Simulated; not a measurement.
Md+, configuration [Rn] 5f13 7s1 (the NIST ground configuration).

Method: scalar-relativistic Kohn-Sham, Slater X-alpha with alpha = 0.811, spin-unpolarised, spherical densities, finite nucleus; Fermi nuclear charge, rms radius 5.89 fm (estimated from 0.836 A^(1/3) + 0.57 fm); computed with a radial shooting solver on a logarithmic mesh with Libxc functionals.

Energy parts (eV):
| part | energy |
|---|---|
| total | -971363.75 |
| kinetic | 1193267.92 |
| electron-nucleus | -2503934.99 |
| Hartree | 357005.93 |
| exchange | -17702.61 |

Orbitals (lengths in bohr, moments of r in powers of bohr; r(90%) holds 90 % of the orbital's charge):
1s: occ. 2; eigenvalue (eV) -146378.2; r(90%) 0.0221; <r> 0.01180; <r^4> 1.169e-07
2s: occ. 2; eigenvalue (eV) -28449.15; r(90%) 0.0777; <r> 0.04947; <r^4> 0.00001520
2p: occ. 6; eigenvalue (eV) -22781.23; r(90%) 0.0778; <r> 0.04745; <r^4> 0.00001539
3s: occ. 2; eigenvalue (eV) -7405.749; r(90%) 0.188; <r> 0.1280; <r^4> 0.0005338
3p: occ. 6; eigenvalue (eV) -5863.971; r(90%) 0.201; <r> 0.1344; <r^4> 0.0006891
3d: occ. 10; eigenvalue (eV) -4713.793; r(90%) 0.190; <r> 0.1229; <r^4> 0.0005393
4s: occ. 2; eigenvalue (eV) -1992.606; r(90%) 0.392; <r> 0.2743; <r^4> 0.01027
4p: occ. 6; eigenvalue (eV) -1490.155; r(90%) 0.432; <r> 0.2996; <r^4> 0.01503
4d: occ. 10; eigenvalue (eV) -1051.343; r(90%) 0.456; <r> 0.3092; <r^4> 0.01835
4f: occ. 14; eigenvalue (eV) -610.2164; r(90%) 0.457; <r> 0.2981; <r^4> 0.01828
5s: occ. 2; eigenvalue (eV) -465.4530; r(90%) 0.780; <r> 0.5540; <r^4> 0.1642
5p: occ. 6; eigenvalue (eV) -303.0479; r(90%) 0.894; <r> 0.6295; <r^4> 0.2812
5d: occ. 10; eigenvalue (eV) -151.5728; r(90%) 1.05; <r> 0.7256; <r^4> 0.5372
5f: occ. 13; eigenvalue (eV) -14.2229; r(90%) 1.70; <r> 1.059; <r^4> 4.415
6s: occ. 2; eigenvalue (eV) -70.3703; r(90%) 1.74; <r> 1.221; <r^4> 4.036
6p: occ. 6; eigenvalue (eV) -33.3976; r(90%) 2.28; <r> 1.566; <r^4> 11.81
7s: occ. 1; eigenvalue (eV) -9.8647; r(90%) 4.90; <r> 3.372; <r^4> 247.3

The highest occupied level is 7s at -9.865 eV. Summed over all electrons, <r^2> = 63.82 bohr^2, which gives a Langevin (diamagnetic) susceptibility term of -50.5 x 10^-6 cm^3/mol. The density falls to 0.001 e/bohr^3 at r = 4.26 bohr. For comparison, the ionisation energy in NIST's Atomic Spectra Database is 12.4 eV (semi-empirical). In exact Kohn-Sham theory the highest level is minus the ionisation energy, but local and semilocal functionals leave it too shallow, through self-interaction and a potential that decays too fast; potentials with the right tail come closer.

Beside tabulated values, note that spin-unpolarised runs miss the spin-polarisation part of the exchange energy of open shells, and scalar-relativistic runs lack spin-orbit coupling.

The calculation behind this took 0.17 s on one thread (processor not recorded).
